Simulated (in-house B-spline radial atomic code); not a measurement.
The outermost shell (largest non-relativistic mean radius) with and without relativity; Dirac values are averaged over j. Computed with a radial B-spline atomic code at the basis-set limit: non-relativistic Hartree-Fock and Dirac-Hartree-Fock, averages of the configuration (point nuclei without relativity, finite nuclei with it).

| ion | configuration | outermost shell | radius non-relativistic (bohr) | radius Dirac (bohr) | radius change (%) | level non-relativistic (eV) | level Dirac (eV) | spin-orbit splitting (eV) |
| --- | --- | --- | --- | --- | --- | --- | --- | --- |
| N | [He] 2s2 2p3 | 2p | 1.4466 | 1.4467 | 0.0037859 | -13.841 | -13.835 | 0.018983 |
| Ar | [Ne] 3s2 3p6 | 3p | 1.663 | 1.6621 | -0.049254 | -16.082 | -16.064 | 0.20594 |
| Kr | [Ar] 3d10 4s2 4p6 | 4p | 1.9516 | 1.944 | -0.39106 | -14.264 | -14.243 | 0.73927 |
| Es | [Rn] 5f11 7s2 | ? | ? | ? | ? | ? | ? | ? |
| Ds | [Rn] 5f14 6d9 7s1 | ? | ? | ? | ? | ? | ? | ? |
| Rg | [Rn] 5f14 6d10 7s1 | 7s | 4.0523 | 2.6217 | -35.303 | -5.470 | -11.432 | - |

Fill in the row of Es.

outermost shell: 7s; radius non-relativistic (bohr): 4.9689; radius Dirac (bohr): 4.1843; radius change (%): -15.791; level non-relativistic (eV): -4.542; level Dirac (eV): -5.4788.

Fill in the row of Ds.

outermost shell: 7s; radius non-relativistic (bohr): 4.117; radius Dirac (bohr): 2.7152; radius change (%): -34.05; level non-relativistic (eV): -5.393; level Dirac (eV): -10.841.

Cost: 12 timed runs behind this needed 0.03 to 2.6 s of wall time each (median 0.56 s), on one thread (processor not recorded).
